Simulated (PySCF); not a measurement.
Ranking problems on computed properties.

Species are written as SMILES; each is one conformer at its optimised geometry, gas phase, non-relativistic unless stated; the electronic structure was computed with PySCF and density fitting.

Dipoles, sizes and rotational constants follow the conformer. The torsions of the flexible species, by atom-mapped SMILES:
- `[CH2:1]=[C:2]([CH3:3])[SiH2:4][C@@H:5]([F:6])[CH2:7][Cl:8]`: C1–C2–Si4–C5 5°, C2–Si4–C5–F6 49°, Si4–C5–C7–Cl8 55°
- `[CH2:1]=[C:2]1[C@@H:3]([O:4][CH3:5])[Si@H:6]1[S:7][CH3:8]`: C2–C3–O4–C5 -68°, C3–Si6–S7–C8 -44°
- `[CH3:1][O:2][C:3]1=[C:4]([CH3:5])[P:6]1[CH:7]([CH3:8])[CH3:9]`: C1–O2–C3–C4 170°, C4–P6–C7–C8 142°
- `[CH3:1][CH2:2][P@H+:3]([CH3:4])[CH2:5][O:6][CH3:7]`: C1–C2–P3–C4 -175°, C2–P3–C5–O6 -176°, P3–C5–O6–C7 177°
- `[CH3:1][C@@H:2]([NH:3][SiH3:4])[CH:5]1[C@H:6]([F:7])[C@H:8]1[F:9]`: C1–C2–N3–Si4 44°, C1–C2–C5–C6 88°
- `[CH3:1][Si:2]([CH3:3])([CH3:4])[c:5]1[cH:6][cH:7][n:8][cH:9][cH:10]1`: C1–Si2–C5–C6 60°
- `[CH3:1]/[C:2]([SiH3:3])=[P:4]\[C:5]([CH3:6])([CH3:7])[CH3:8]`: C2–P4–C5–C6 -68°
- `[CH3:1][C@@H:2]1[CH2:3][CH2:4][P@@:5]1(=[O:6])[CH:7]1[CH2:8][CH2:9]1`: C4–P5–C7–C8 -105°

The conformers of `C=CCO[Si@@H](S)C=C`, `C=[P@@]1(C)C=C(OC)CC1` and `COC1=C(C)CP(C)C1` aren't listed.

Question: Rank by smallest rotational constant, lowest first (GFN2-xTB).
A. `C=C(C)[SiH2][C@@H](F)CCl`
B. `COC1=C(C)P1C(C)C`
C. `CC[P@H+](C)COC`
D. `C=C1[C@@H](OC)[Si@H]1SC`
E. `C[C@@H](N[SiH3])C1[C@H](F)[C@H]1F`

Answer: A (0.593 GHz), E (0.655 GHz), B (0.728 GHz), D (0.798 GHz), C (0.942 GHz).

Question: Rank by HOMO energy, lowest first (PBE0/pcSseg-1 at GFN2-xTB geometries).
A. `CC[P@H+](C)COC`
B. `O(CC=C)[Si@@H](S)C=C`
C. `C[C@@H](N[SiH3])C1[C@H](F)[C@H]1F`
D. `C=C1[C@@H](OC)[Si@H]1SC`
E. `C=C(C)[SiH2][C@@H](F)CCl`
F. `C1CC(OC)=C[P@@]1(=C)C`

Answer: A (-12.03 eV), E (-7.61 eV), B (-7.06 eV), C (-6.89 eV), D (-6.62 eV), F (-5.05 eV).

Give the two extremes of that set in hartree.

`CC[P@H+](C)COC`: -0.442 Eh; `C=[P@@]1(C)C=C(OC)CC1`: -0.185 Eh.

Question: Rank by dipole moment, highest first (PBE0/pcSseg-1 at GFN2-xTB geometries).
A. `C[Si](C)(C)C1=CC=NC=C1`
B. `C1(OC)=C(P1C(C)C)C`
C. `C[C@@H]1CC[P@@]1(=O)C1CC1`
D. `C[C@@H](N[SiH3])C1[C@H](F)[C@H]1F`
E. `C=C(C)[SiH2][C@@H](F)CCl`
F. `C/C([SiH3])=P\C(C)(C)C`

Answer: C (3.68 D), A (2.72 D), F (1.87 D), B (1.09 D), E (0.65 D), D (0.46 D).

Give the two extremes of that set in atomic units.

`C[C@@H](N[SiH3])C1[C@H](F)[C@H]1F`: 0.18 au; `C[C@@H]1CC[P@@]1(=O)C1CC1`: 1.45 au.

Question: Rank by HOMO–LUMO gap, lowest first (PBE0/pcSseg-1 at GFN2-xTB geometries).
A. `C=[P@@]1(C)C=C(OC)CC1`
B. `C[Si](C)(C)C1=CC=NC=C1`
C. `[C@@H]1(OC)C(=C)[Si@@H]1SC`
D. `COC1=C(C)CP(C)C1`

Answer: A (5.20 eV), C (5.63 eV), B (6.28 eV), D (6.75 eV).

Timing: 11 timed runs behind this (PBE0/pcSseg-1 NMR shielding; inputs of 18 to 23 atoms) took 17 s to 3.1 min of wall time each (median 67 s), on one thread of various AMD EPYC, Arm Neoverse and Intel Xeon processors (where recorded). Some hosts were shared with other jobs, which can slow a run.
